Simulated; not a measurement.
One change: `CB1O[SiH]1[GeH3]` becomes `CB1O[SiH2]1`.

PBE0-D4/def2-TZVP geometries, multiplicity 1.

Scalar relativity is left out up to krypton.

```json
{"property": "LUMO energy (ωB97M-V/def2-TZVPP) / eV", "`CB1O[SiH]1[GeH3]`": "0.86"}
{"property": "HOMO energy (PBE/def2-TZVPP) / eV", "`CB1O[SiH]1[GeH3]`": "-5.62"}
{"property": "HOMO energy (B3LYP/def2-TZVPP) / eV", "`CB1O[SiH]1[GeH3]`": "-6.52"}
{"property": "HOMO energy (PBE0/def2-TZVPP) / eV", "`CB1O[SiH]1[GeH3]`": "-6.71"}
{"property": "size of the dipole moment (B3LYP/def2-TZVPP) / D", "`CB1O[SiH]1[GeH3]`": "1.23"}
{"property": "size of the dipole moment (PBE/def2-TZVPP) / D", "`CB1O[SiH]1[GeH3]`": "1.14"}
```

**Question.** What does the change do to each property? (Best estimate.)

**Answer.** The program gave:
```tsv
property	`CB1O[SiH2]1`	shift
LUMO energy (ωB97M-V/def2-TZVPP) / eV	1.16	0.30
HOMO energy (PBE/def2-TZVPP) / eV	-5.68	-0.06
HOMO energy (B3LYP/def2-TZVPP) / eV	-6.62	-0.10
HOMO energy (PBE0/def2-TZVPP) / eV	-6.80	-0.09
size of the dipole moment (B3LYP/def2-TZVPP) / D	1.27	0.04
size of the dipole moment (PBE/def2-TZVPP) / D	1.14	0.00
```

With PBE0 the HOMO falls by 0.09 eV and the LUMO rises by 0.32 eV, so the gap widens by about 0.41 eV. PBE moves the HOMO by -0.06 eV and ωB97M-V by -0.15 eV. Dipoles are sizes alone; their direction can turn.

B3LYP here is the variant with VWN-RPA as its local correlation; programs differ in this.

Positive LUMOs are unbound, so they and the gaps depend on the basis.

Wall times of runs on species here (9 to 12 atoms): PBE0-D4/def2-TZVPP single point (2 runs), 2.3 to 4 s each on 2 to 4 threads; B97M-V/def2-TZVPP single point, 8.5 s on 2 threads; wB97M-V/def2-TZVPP single point (2 runs), 9.5 to 14 s each on 2 to 4 threads; PBE0-D4/def2-TZVP relaxation (2 runs), 32 to 69 s each on 2 to 4 threads; PBE0-D4/def2-TZVP vibrational analysis, 90 s on 2 threads. The processor was Arm Neoverse V2. The hosts were shared with other jobs. The program was a development build.
